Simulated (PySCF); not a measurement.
Isomers of C6H10N2, mass 110.084 u with the commonest isotopes. Theory: PBE0/pcSseg-1 in PySCF (dipole) on a GFN2-xTB geometry, gas phase. One conformer each, none proved a minimum here; rigid rotors.

Task: Order these by rotational constant B, largest first.
A. `[CH3:1][CH:2]([CH3:3])[n:4]1[cH:5][cH:6][n:7][cH:8]1` with C1–C2–N4–C5 62°
B. `[CH3:1][CH2:2][c:3]1[nH:4][n:5][cH:6][c:7]1[CH3:8]` with C1–C2–C3–N4 95°
C. `[CH3:1][CH2:2][c:3]1[n:4][cH:5][cH:6][n:7]1[CH3:8]` with C1–C2–C3–N4 101°
D. `[CH3:1][n:2]1[cH:3][cH:4][c:5]([CH2:6][NH2:7])[cH:8]1` with C4–C5–C6–N7 91°, C5–C6–N7–H 59° and -58°
E. `[H]/[N:3]=[C:2](\[CH3:1])[CH2:4][CH2:5][CH2:6][C:7]#[N:8]` with C1–C2–C4–C5 -177°, C2–C4–C5–C6 67°, C4–C5–C6–C7 58°

Result: C (1946 MHz), B (1883 MHz), A (1431 MHz), D (1261 MHz), E (1231 MHz).

Task: Order these by radius of gyration √(Σ m r²/M), smallest first.
A. `[H]/[N:3]=[C:2](\[CH3:1])[CH2:4][CH2:5][CH2:6][C:7]#[N:8]` with C1–C2–C4–C5 -177°, C2–C4–C5–C6 67°, C4–C5–C6–C7 58°
B. `[CH3:1][n:2]1[cH:3][cH:4][c:5]([CH2:6][NH2:7])[cH:8]1` with C4–C5–C6–N7 91°, C5–C6–N7–H 59° and -58°
C. `[CH3:1][CH2:2][c:3]1[n:4][cH:5][cH:6][n:7]1[CH3:8]` with C1–C2–C3–N4 101°
D. `[CH3:1][CH:2]([CH3:3])[n:4]1[cH:5][cH:6][n:7][cH:8]1` with C1–C2–N4–C5 62°

Result: C (1.894 Å), D (1.934 Å), B (2.086 Å), A (2.148 Å).

Task: Order these by out-of-plane moment Σ m c² = (Ia + Ib − Ic)/2, smallest first.
A. `[CH3:1][CH:2]([CH3:3])[n:4]1[cH:5][cH:6][n:7][cH:8]1` with C1–C2–N4–C5 62°
B. `[CH3:1][CH2:2][c:3]1[n:4][cH:5][cH:6][n:7]1[CH3:8]` with C1–C2–C3–N4 101°
C. `[CH3:1][CH2:2][c:3]1[nH:4][n:5][cH:6][c:7]1[CH3:8]` with C1–C2–C3–N4 95°
D. `[H]/[N:3]=[C:2](\[CH3:1])[CH2:4][CH2:5][CH2:6][C:7]#[N:8]` with C1–C2–C4–C5 -177°, C2–C4–C5–C6 67°, C4–C5–C6–C7 58°

Result: B (19.81 u·Å²), C (20.17 u·Å²), D (52.05 u·Å²), A (54.32 u·Å²).

| SMILES | point group | Ia (u·Å²) | Ib (u·Å²) | Ic (u·Å²) | κ | μa (D) | μb (D) | μc (D) |
| --- | --- | --- | --- | --- | --- | --- | --- | --- |
| [H]/N=C(\C)CCCC#N | C1 | 149.34 | 410.65 | 455.88 | -0.89 | 3.65 | 1.46 | 0.63 |
| CCc1nccn1C | C1 | 154.90 | 259.69 | 374.97 | -0.38 | 0.79 | 3.90 | 0.04 |
| CC(C)n1ccnc1 | Cs | 112.91 | 353.21 | 357.48 | -0.99 | 4.34 | 0.48 | 0.00 |
| Cn1ccc(CN)c1 | C1 | 97.99 | 400.90 | 458.94 | -0.92 | 3.42 | 0.74 | 0.63 |
| CCc1[nH]ncc1C | C1 | 166.50 | 268.46 | 394.61 | -0.31 | 2.71 | 0.33 | 0.49 |

Timing: 5 timed runs behind this (PBE0/pcSseg-1 NMR shielding; inputs of 18 atoms) took 30 to 72 s of wall time each (median 42 s), on one thread of various Intel Xeon processors (where recorded). Some hosts were shared with other jobs.
